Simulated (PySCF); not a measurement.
HfO2, charge -1, doublet, geometry from GFN2-xTB (such geometries of metal compounds can be far from the true shape) (the multiplicity is a formal guess) (core potentials on Hf); B3LYP/def2-SVP (PySCF).

Starting point, a job that works:

The PySCF input:
```python
from pyscf import gto, scf, dft

mol = gto.Mole()
mol.atom = '''
    Hf    0.079304   -0.000913    0.093590
    O     0.875300    0.281972   -1.462537
    O    -1.589040   -0.273759    0.620225
'''
mol.basis = 'def2-svp'
mol.ecp = {'Hf': 'def2-svp'}
mol.charge = -1
mol.spin = 1
mol.verbose = 4
mol.build()

mf = dft.UKS(mol)
mf.xc = 'b3lyp'
mf.kernel()
mf.analyze()
```

It converges to -198.41527 Eh.

Edit:
```diff
 mf = dft.UKS(mol)
-mf.xc = 'b3lyp'
+mf0 = mf
+mf = mf0.density_fit(auxbasis='def2-universal-jkfit')
+mf0.xc = 'b3lyp'
 mf.kernel()
```

Q: Predict the outcome of the edited job.

A: xc was set on the first object after density_fit() had made a second one. The run ends without an error, but with the wrong result: -197.24453 Eh against -198.41527 Eh for the correct input (734.6 kcal/mol). Signs: functional in use LDA,VWN in place of b3lyp.

Edit:
```diff
 mf.xc = 'b3lyp'
+mf.grids.level = 0
 mf.kernel()
```

Q: What happens when this is run?

A: grids.level = 0 is too coarse. The run ends without an error, but with the wrong result: -198.37971 Eh against -198.41527 Eh for the correct input (22.32 kcal/mol). Signs: electrons on the grid 28.986 in place of 29.000.

Edit:
```diff
 mol.spin = 1
+mol.unit = 'Bohr'
 mol.build()
```

Q: What does the program do after this edit?

A: unit='Bohr' was typed over coordinates in ångström. The run ends without an error, but with the wrong result: -192.50630 Eh against -198.41527 Eh for the correct input (5.91 Eh). Signs: nuclear repulsion 127.98 Eh in place of 67.73 Eh; <S^2> 0.76 in place of 0.75.

Edit:
```diff
 mol.atom = '''
-    Hf    0.079304   -0.000913    0.093590
-    O     0.875300    0.281972   -1.462537
-    O    -1.589040   -0.273759    0.620225
+Hf    0.07930449   -0.00091257    0.09359019
+O     0.87529993    0.28197236   -1.46253691
+0    -1.58904031   -0.27375928    0.62022524
 '''
```

Q: Predict the outcome of the edited job.

A: The element symbol of atom 3 was typed as 0. The program stops before any SCF cycle: `pyscf.lib.exceptions.BasisNotFoundError: Basis set not found for X in def2-svp`.
